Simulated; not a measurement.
CH₆OSi₂ (`[SiH3]C1O[SiH2]1`). Total charge 0; spin multiplicity 1.

Cartesian coordinates in Å:
```
Si -0.714 0.096 1.380
C -0.368 0.388 -0.430
O -0.449 -0.845 -1.273
Si 1.099 -0.248 -1.278
H -0.438 1.354 2.125
H -2.129 -0.302 1.609
H 0.177 -0.983 1.880
H -0.885 1.227 -0.900
H 2.130 -1.034 -0.568
H 1.577 0.346 -2.545
```

List the harmonic frequencies (cm⁻¹, unscaled) at PBE0-D4/def2-TZVP. (Estimate.)

The program gave: 144, 165, 212, 484, 553, 601, 642, 673, 759, 769, 832, 917, 930, 941, 957, 989, 1074, 1235, 2219, 2224, 2229, 2257, 2275, 3099.

Is this a minimum?

Yes, all 24 modes are real.

Give the ideal-gas thermochemistry at 298.15 K and 1 bar (rigid rotor, harmonic oscillator; point group C1, symmetry number 1).

Zero-point energy 162.6 kJ/mol; H(298) − E = 180.8 kJ/mol; entropy 319.6 J/(mol·K), of which translation 165.0, rotation 108.4, vibration 46.1; G(298) − E = 85.6 kJ/mol.

Wall-clock times of runs on this molecule (10 atoms): PBE0-D4/def2-TZVP relaxation, 22 s; PBE0-D4/def2-TZVP vibrational analysis, 2.2 min. They ran on 2 threads of AMD EPYC 7B13. The hosts were shared with other jobs. The program was a development build.
